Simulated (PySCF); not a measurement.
## Telling isomers of C7H7FO apart by NMR

[PySCF: J: B3LYP/pcJ-1 (spin–dipole term left out of most H,H and C,H couplings); σ from GIAO-PBE0/pcSseg-1; PBE0-D3(BJ)/def2-SVP structure; equivalent nuclei averaged; in vacuum; a single conformation; non-relativistic]

Chemical shifts δ = σref − σ; 1H (31.27 ppm) and 13C (184.41 ppm) against TMS, all at this level. Multiplet labels drop J under 1 Hz and among equivalent protons, and merge close values. Unscaled 3J(H,H) run several per cent high. One-bond C–F couplings are unscaled and too large by tens of Hz. Shifts are as computed. Against solution values, carbons near 30 ppm lie about +2 ppm off and those near 130 ppm about +5 ppm. Of 1309 compounds with measured shifts, 239 miss one by over three times the rms of a fit or turn the order of signals round; such compounds aren't used in these exercises. OH and NH positions are gas-phase values without hydrogen bonding to other molecules.

(1) Tabulate the signals of `OCc1ccc(F)cc1`, `FCOc1ccccc1` and their relative energies.

(2) What is the quickest way to tell OCc1ccc(F)cc1 from FCOc1ccccc1?

Results:

(1) 
| SMILES | carbon types | δC | δH | E rel. (kcal/mol) |
| --- | --- | --- | --- | --- |
| OCc1ccc(F)cc1 | 2×C 4×CH 1×CH2 | 169.8, 143.2, 132.3, 120.7, 67.3 | 7.55 (ddt, 2H), 7.16 (dd, 2H), 4.70 (dt, 2H), 0.10 (br s, 1H) | 0.0 |
| FCOc1ccccc1 | 1×C 5×CH 1×CH2 | 163.6, 135.3, 127.7, 120.9, 102.5 | 7.44 (dd, 2H), 7.22 (dd, 2H), 7.17 (t, 1H), 5.56 (d, 2H) | 0.6 |

Energies are electronic energies at PBE0/pcSseg-1 on these geometries, without zero-point or thermal terms, each for the one conformer computed, which needn't be the lowest.

(2) Both give the same number of carbon signals, but DEPT or the intensities differ. The first has an sp3 CH2 bonded to O, on an aromatic ring at 67.3 ppm, the second an sp3 CH2 bonded to F and O at 102.5 ppm. Their most deshielded carbons lie at 169.8 and 163.6 ppm.

Wall time of the runs with 16 atoms in the input: PBE0/pcSseg-1 NMR shielding (2 runs), 21 to 37 s each; B3LYP/pcJ-1 indirect spin-spin coupling (2 runs), 82 to 86 s each. They ran on one thread of Arm Neoverse V1 (where recorded). The times give a sense of scale, and aren't a controlled comparison. Some hosts were shared with other jobs, which can slow a run.
